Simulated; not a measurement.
The technetium ion Tc0.25+, configuration [Kr] 5s2 4d(up 4, down 0.75) (fractional occupations, a model configuration).

Calculated with a radial shooting solver on a logarithmic mesh with Libxc functionals: scalar-relativistic Kohn-Sham, PBE, spin-polarised, spherical densities, finite nucleus; Fermi nuclear charge, rms radius 4.4112 fm.

Energy parts (eV):
total: -116614.968
kinetic: 120410.822
electron-nucleus: -280934.245
Hartree: 47396.847
exchange-correlation: -3488.391

Orbitals (lengths in bohr, moments of r in powers of bohr; r(90%) holds 90 % of the orbital's charge):
orbital  occ.  eigenvalue (eV)      <r>   <1/r>  r(90%)
1s down     1        -20870.45  0.03428   44.70  0.0614
1s up       1        -20870.45  0.03428   44.70  0.0614
2s up       1        -2980.006   0.1496   10.08   0.231
2s down     1        -2979.594   0.1496   10.09   0.231
2p up       3        -2667.326   0.1304   9.793   0.212
2p down     3        -2667.019   0.1304   9.794   0.212
3s up       1        -521.2171   0.4154   3.480   0.613
3s down     1        -521.0053   0.4154   3.480   0.613
3p up       3        -418.5921   0.4164   3.312   0.629
3p down     3        -418.3513   0.4163   3.311   0.628
3d up       5        -252.5651   0.3991   3.082   0.636
3d down     5        -252.1863   0.3990   3.082   0.636
4s up       1         -76.8193    1.059   1.289    1.54
4s down     1         -74.7329    1.054   1.297    1.53
4p up       3         -48.8258    1.172   1.148    1.73
4p down     3         -46.5750    1.168   1.154    1.73
4d up       4          -9.9365    1.666  0.8068    2.66
4d down  0.75          -7.7424    1.728  0.7893    2.82
5s up       1          -7.1785    3.124  0.4115    4.64
5s down     1          -6.3015    3.285  0.3885    4.91

The highest occupied level is 5s down at -6.301 eV. Spin moment in Bohr magnetons: 3.25. The spin density at the nucleus is -0.198 e/bohr^3 (1s -0.012, 2s -0.758, 3s 0.404, 4s -2.194, 5s 2.362). The density falls to 0.001 e/bohr^3 at r = 4.66 bohr. Summed over all electrons, <r^2> = 55.38 bohr^2, which gives a Langevin (diamagnetic) susceptibility term of -43.9 x 10^-6 cm^3/mol. The electron density at the nucleus is 1.023e+05 e/bohr^3 (large components only).

Timing: the run behind this took 0.29 s on one thread (processor not recorded).
